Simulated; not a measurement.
Dispersion coefficients C6 (hartree bohr^6) between ground-configuration atoms and ions, from the Casimir-Polder integral (3/pi) of alpha_A(iw) alpha_B(iw). Method: scalar-relativistic Kohn-Sham, exchange-only LDA, spin-polarised, spherical densities, finite nucleus; open shells are filled with parallel spins first (spin-orbit coupling, left out, can overturn this in heavy ions); Fermi nuclear charge, rms radius of each element as measured or else 0.836 A^(1/3) + 0.57 fm; computed with a radial shooting solver on a logarithmic mesh with Libxc functionals. Response by self-consistent Sternheimer equations with the Hartree and adiabatic exchange-only LDA kernel, the relativistic mass of each level held fixed and spin-orbit coupling left out. For heavy and open-shell atoms this level of theory can miss by tens of per cent.

\begin{tabular}{lrrrrrr}
C6 & Lr2+ & Bh & Os2+ & Db3+ & No3+ & Rf+ \\ \hline
Lr2+ & 173.7 &  &  &  &  &  \\
Bh & 353.1 & 735.6 &  &  &  &  \\
Os2+ & 114.2 & 225.8 & 78.52 &  &  &  \\
Db3+ & 106.7 & 208.2 & 73.91 & 70.18 &  &  \\
No3+ & 79.09 & 148.9 & 56.74 & 54.66 & 44.09 &  \\
Rf+ & 288.3 & 599.6 & 184.3 & 170.2 & 122.0 & 489.0 \\
\end{tabular}

Static polarisabilities (bohr^3): Lr2+ ([Rn] 5f14 7s1) 24.39, Bh ([Rn] 5f14 6d5 7s2) 56.91, Os2+ ([Xe] 4f14 5d6) 12.10, Db3+ ([Rn] 5f14 6d2) 10.98, No3+ ([Rn] 5f13) 6.367, Rf+ ([Rn] 5f14 6d1 7s2) 46.49. The combination rule 2 Ca Cb / ((alpha_b/alpha_a) Ca + (alpha_a/alpha_b) Cb) gives 110.9 for Rf+-No3+, against 122.0 from the integral.

Timing: 6 timed runs behind this needed 1.6 to 4.8 s of wall time each (median 2.1 s), on one thread (processor not recorded).
